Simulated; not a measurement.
Neutral astatine inside a hard spherical wall (all orbitals vanish at R), configuration held at [Hg] 6p5 and not refilled when levels cross. All-electron calculation, scalar-relativistic Kohn-Sham, LDA (Slater exchange, VWN5 correlation), spin-unpolarised, spherical densities, finite nucleus; Fermi nuclear charge, rms radius 5.5391 fm. Program: a radial shooting solver on a logarithmic mesh with Libxc functionals. Eigenvalues in eV, with the zero of energy where the potential of the charges vanishes at infinity; a dash marks a level that is unbound or too diffuse for the functional's potential to be trusted. A positive occupied level is held by the wall or, in an anion where self-interaction has pushed it up, behind a barrier. The pressure on the wall is -dE/dV.

R (bohr)  E (hartree)  kinetic (hartree)    e(5p)    e(5d)    e(6s)   e(6p)  e(7s, empty)  e(6d, empty)  pressure (GPa)
free      -22848.0352          26076.159  -116.93  -39.752  -19.638  -6.851        -0.722             -               0
15        -22848.0352          26076.159  -116.93  -39.752  -19.638  -6.851        -0.690         1.076        < 0.0001
10        -22848.0351          26076.161  -116.91  -39.742  -19.629  -6.842        -0.317         1.760         0.00396
8         -22848.0332          26076.179  -116.81  -39.638  -19.539  -6.757         0.584         2.610           0.103
7         -22848.0270          26076.230  -116.57  -39.404  -19.339  -6.562         1.779         3.511           0.543
6         -22848.0021          26076.403  -115.90  -38.749  -18.793  -5.997         4.372         5.232            3.01
3.5       -22846.7122          26082.559  -104.76  -28.189   -9.255   6.300        44.798        28.115             412
3         -22844.9415          26090.007  -96.714  -20.726   -0.665  17.979        78.212        46.714            1430
1.5       -22760.9070          26373.672   28.280   117.41   265.14  336.67        736.24        428.86          261000

Run times: 9 timed runs behind this took 0.18 to 0.21 s of wall time each (median 0.2 s), on one thread (processor not recorded).
